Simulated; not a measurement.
Consider the silylene formation by 1,1-elimination: `B[SiH](C)Cl` → BH₃ + `C[Si]Cl`.

Isolated molecules relaxed with PBE0-D4/def2-TZVP; ΔE leaves out vibrations. CCSD(T)/CBS adds triple-zeta CCSD(T) − MP2 to the extrapolated MP2 energy (def2 sets, frozen cores). This one scheme is used for every species. DFT in def2-TZVPP. HSE06 is defined as in plane-wave codes.

`B[SiH](C)Cl`:

```xyz
10

B    -1.044    0.204    1.526
Si    0.122    0.615   -0.047
C     0.909   -0.809   -0.951
Cl   -1.423    1.399   -1.213
H    -1.264    1.024    2.366
H    -1.642   -0.831    1.575
H     1.113    1.707    0.140
H     0.176   -1.593   -1.151
H     1.337   -0.478   -1.900
H     1.715   -1.237   -0.346
```

BH₃:

Cartesian coordinates in Å:
```
B 0.000 0.000 0.000
H 0.708 0.931 0.238
H 0.441 -0.956 -0.563
H -1.148 0.025 0.325
```

`C[Si]Cl`:

Z-matrix (Å, degrees):
```
C
Si 1 1.887
H 1 1.093 2 111.6
H 1 1.096 2 110.2 3 121.2
H 1 1.096 2 110.2 3 -121.3
Cl 2 2.093 1 98.3 3 179.9
```

```json
{"level": "PBE-D4", "ΔE (kcal/mol)": "42.0", "difference from CCSD(T)/CBS": "1.1"}
{"level": "B97M-V", "ΔE (kcal/mol)": "42.1", "difference from CCSD(T)/CBS": "1.2"}
{"level": "PBE0-D4", "ΔE (kcal/mol)": "44.3", "difference from CCSD(T)/CBS": "3.4"}
{"level": "r2SCANh-D4", "ΔE (kcal/mol)": "45.4", "difference from CCSD(T)/CBS": "4.5"}
{"level": "HSE06-D4", "ΔE (kcal/mol)": "44.2", "difference from CCSD(T)/CBS": "3.3"}
{"level": "BHLYP-D4", "ΔE (kcal/mol)": "41.6", "difference from CCSD(T)/CBS": "0.7"}
{"level": "B2PLYP", "ΔE (kcal/mol)": "38.6", "difference from CCSD(T)/CBS": "-2.3"}
{"level": "PBE-QIDH", "ΔE (kcal/mol)": "44.8", "difference from CCSD(T)/CBS": "3.9"}
{"level": "PBE", "ΔE (kcal/mol)": "40.3", "difference from CCSD(T)/CBS": "-0.6"}
{"level": "revPBE", "ΔE (kcal/mol)": "36.9", "difference from CCSD(T)/CBS": "-4.0"}
{"level": "BHLYP", "ΔE (kcal/mol)": "39.4", "difference from CCSD(T)/CBS": "-1.5"}
{"level": "CAM-B3LYP", "ΔE (kcal/mol)": "39.4", "difference from CCSD(T)/CBS": "-1.5"}
{"level": "CCSD/def2-SVP", "ΔE (kcal/mol)": "38.2", "difference from CCSD(T)/CBS": "-2.7"}
{"level": "SCS-MP2/def2-TZVPP", "ΔE (kcal/mol)": "40.1", "difference from CCSD(T)/CBS": "-0.8"}
{"level": "CCSD(T)/def2-TZVPP", "ΔE (kcal/mol)": "39.9", "difference from CCSD(T)/CBS": "-1.0"}
{"level": "HF/CBS(def2)", "ΔE (kcal/mol)": "37.1", "difference from CCSD(T)/CBS": "-3.8"}
{"level": "CCSD(T)/CBS", "ΔE (kcal/mol)": "40.9", "difference from CCSD(T)/CBS": "0"}
```

What do rigid-rotor, harmonic-oscillator terms from PBE0-D4/def2-TZVP frequencies (298.15 K, 1 bar) make of the CCSD(T)/CBS value? (An estimate is asked.)

The program gave: ΔZPE = -2.7 kcal/mol, ΔH = +39.2 kcal/mol, ΔS = 144 J/(mol·K), ΔG = +29.0 kcal/mol.

Largest T1 diagnostic among the species: 0.012.

At CCSD(T), def2-SVP lies −2.4 kcal/mol from the extrapolated value and def2-TZVPP −1.0 kcal/mol. The D4 term adds +2.7 kcal/mol with B3LYP and +1.5 kcal/mol with PBE0; it sums over pairs of atoms, weighted by their polarisabilities, and B3LYP, whose exchange is more repulsive, gets the larger term. In def2-TZVPP, CCSD(T) changes the Hartree–Fock value by +2.7 kcal/mol (the triples alone add +0.4 kcal/mol) and MP2 changes it by +5.1 kcal/mol.

B3LYP here is the variant with VWN-RPA as its local correlation; programs differ in this.

CCSD(T)/CBS has its own doubt, a few kJ/mol and more with outer-core shells, so smaller differences from it don't rank the levels.

Wall-clock times of runs on species here (4 to 10 atoms): HSE06-D4/def2-TZVPP single point (2 runs), 0.45 to 3.9 s each; PBE-D4/def2-TZVPP single point (3 runs), 0.65 to 3.7 s each; PBE0-D4/def2-TZVPP single point (3 runs), 0.45 to 4.4 s each; r2SCANh-D4/def2-TZVPP single point (3 runs), 0.75 to 7.5 s each; CCSD(T)/def2-TZVPP single point (3 runs), 0.85 s to 1.8 min each; PBE0-D4/def2-TZVP vibrational analysis (3 runs), 3.5 s to 2.7 min each. They ran on 2 threads of Arm Neoverse V2 (where recorded). Some hosts were shared, and the program was a development build.
